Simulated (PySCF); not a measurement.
All of these have the formula C6H11P. Computed with PySCF 2.14.0, density-fitted response routines, TDDFT CAM-B3LYP/def2-SVPD, vertical, gas phase, core orbitals frozen in the response. Geometries: GFN2-xTB; one conformer of each isolated species. Triplets are in the Tamm–Dancoff approximation. 'Strongest' means the level of largest summed f among the lowest 8 singlets; it needn't be the same kind of state in each.

**Question.** Rank by computed HOMO energy, highest first.
A. `C#CCP(C)CC`
B. `CCC1=CP1CC`
C. `C#CCP(=C)(C)C`
D. `C=PC1CCCC1`
E. `C#CPCCCC`

**Answer.** C (-6.56 eV), B (-7.53 eV), A (-7.99 eV), E (-8.23 eV), D (-8.52 eV).

```tsv
SMILES	HOMO (eV)	α (au)	first f ≥ 0.01 (nm)	f (strongest)	LUMO (eV)	S1 mainly
C#CCP(=C)(C)C	-6.56	101.2	249	0.23	1.06	H→L (79%)
CCC1=CP1CC	-7.53	95.6	225	0.17	1.18	H→L+1 (68%)
C#CCP(C)CC	-7.99	97.4	191	0.11	1.31	H→L (42%)
C#CPCCCC	-8.23	97.9	223	0.12	0.98	H→L (65%)
C=PC1CCCC1	-8.52	94.3	220	0.22	-0.25	H-1→L (98%)
```

H and L stand for HOMO and LUMO.

Time and hardware: 5 timed runs behind this (TDDFT CAM-B3LYP/def2-SVPD; inputs of 18 atoms) took 69 s to 2.2 min of wall time each (median 2 min), on one thread of Intel Xeon Platinum 8259CL (where recorded). Some hosts were shared with other jobs, which can slow a run.
